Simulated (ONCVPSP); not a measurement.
**Building the ONCV potential for Ru (PBE, scalar-relativistic).**

Ru (Z = 44), optimised norm-conserving Vanderbilt (ONCV), made with ONCVPSP 4.0.1 (PBE, scalar-relativistic). Core [Ar] 3d10, reference 4s2 4p6 4d7 5s1. Waves: 4s+5s: rc 1.45 bohr, ncon 3, nbas 6, qcut 8 1/bohr, 2 projectors; 4p: rc 1.70 bohr, ncon 5, nbas 8, qcut 6.6 1/bohr, 2 projectors, debl 1.6 Ha; 4d: rc 1.40 bohr, ncon 4, nbas 7, qcut 7.2 1/bohr, local. Local part: the d channel. Core correction: Teter function, fcfact 1.75, rcfact 1.3.

In the p channel the program set the typed energies aside and used -1.706, 0.250 Ha.

All-electron outer shells of the reference configuration (PBE, scalar-relativistic, ld1.x):

```tsv
shell	level (eV)	outermost node (bohr)	outermost maximum (bohr)
3d	-273.12	–	0.30
4s	-76.37	0.48	0.92
4p	-46.42	0.49	0.98
4d	-5.20	0.48	1.21
5s	-4.24	1.24	2.73
```

(1) Estimate the cutoffs (Ha) at which the residual kinetic energy of the hardest occupied pseudo-wave falls to 1 and 0.1 mHa per electron.

(2) What does a ghost test show?

Answers

(1) 24 Ha and 46 Ha.

(2) No bound ghost flagged; GHOST(+) flagged for s at 402.6 eV.

Its largest configuration-test error is -1.7 meV (4s2 4p6 4d7 5s0). 1 of 4 tests not solved or not reliable.

Timing: the ONCVPSP run behind this took 2.2 s (wall time) on one thread (processor not recorded).
